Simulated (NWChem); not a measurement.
```json
[
 {"": "A", "SMILES": "FC(Br)Br", "formula": "CHBr2F", "geometry optimised at": "PBE0/def2-SVP"},
 {"": "B", "SMILES": "O=[Si]=O", "formula": "SiO2", "geometry optimised at": "PBE0/def2-SVP"},
 {"": "C", "SMILES": "CN=C", "formula": "C2H5N", "geometry optimised at": "PBE0/def2-SVP"},
 {"": "D", "SMILES": "C[Si](Cl)(Cl)Cl", "formula": "CH3Cl3Si", "geometry optimised at": "PBE0/def2-SVP"}
]
```

### Question
Rank by dipole moment, lowest first, as NWChem gives it at TPSS/def2-TZVPD.

### Answer
B (0.00 D), A (1.09 D), C (1.41 D), D (1.96 D)
